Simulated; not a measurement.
One elementary step

Start structure (CH5FOSSi, closed shell), relaxed at PBE0-D4/def2-TZVP:

```
10
angstrom
H 1.6667 1.0259 -1.3143
S 1.6819 -0.0910 -0.5496
C 0.0134 0.0190 -0.0207
Si -0.5823 -1.3761 1.1654
O -0.7599 0.9006 -0.3508
H -0.1884 2.0398 -1.3465
F 0.3692 2.5652 -1.9119
H -0.9940 -0.7170 2.4262
H 0.5271 -2.3321 1.3952
H -1.7339 -2.0345 0.5071
```

The step: CH₄OSSi ([O][C]([SiH3])[SH]) + HF → CH₄OSSi ([OH][C]([SiH3])[S]) + HF; bonds formed: H1–F7, O5–H6; bonds broken: H1–S2, H6–F7. Program: an electronic-structure code. Basis: def2-TZVPP and def2-QZVPP. Cores are frozen in the correlated methods. Extrapolation: Hartree–Fock as exp(−7.88 √X), correlation as X^−2.97. Energies below are by CCSD(T) at an estimated basis limit (MP2 extrapolated from triple and quadruple zeta, plus CCSD(T) − MP2 in triple zeta).

(1) What are the electronic barrier and the energy of the step, from the start structure to the end structure? (An estimate is asked for; the value comes from the calculation.)

The T1 diagnostic stays at or below 0.019.

Answers

(1) The calculation gives: Barrier 0.547 eV; step energy 0.004 eV (uphill); reverse barrier, their difference, 0.543 eV. Barrier and step energy count from the start structure, the reverse barrier from the end structure.

The saddle point: One imaginary mode of 1221i cm⁻¹.
| pair | start (Å) | saddle (Å) | end (Å) |
| --- | --- | --- | --- |
| H1–F7 | 2.10 | 1.28 | 0.96 |
| O5–H6 | 1.62 | 1.16 | 0.99 |
| H1–S2 | 1.35 | 1.53 | 2.04 |
| H6–F7 | 0.95 | 1.19 | 1.72 |

Zero-point energy (harmonic, PBE0-D4): ZPE is 1.525 eV at the start and 1.441 eV at the saddle, so the barrier goes from 0.547 to 0.463 eV.

Labels in which every atom is bracketed show which atoms are joined, not bond orders.

For scale, one of the runs: CCSD(T)/def2-TZVPP, 247 basis functions, launched by `dft run in.yaml --threads 4 --pin off --events-out ev --progress --plain --max-ram 9574MiB`. Time: 3.1 min of wall clock on 4 CPU threads of an Arm Neoverse V1; the host was shared. Peak host memory: 5.1 GiB.
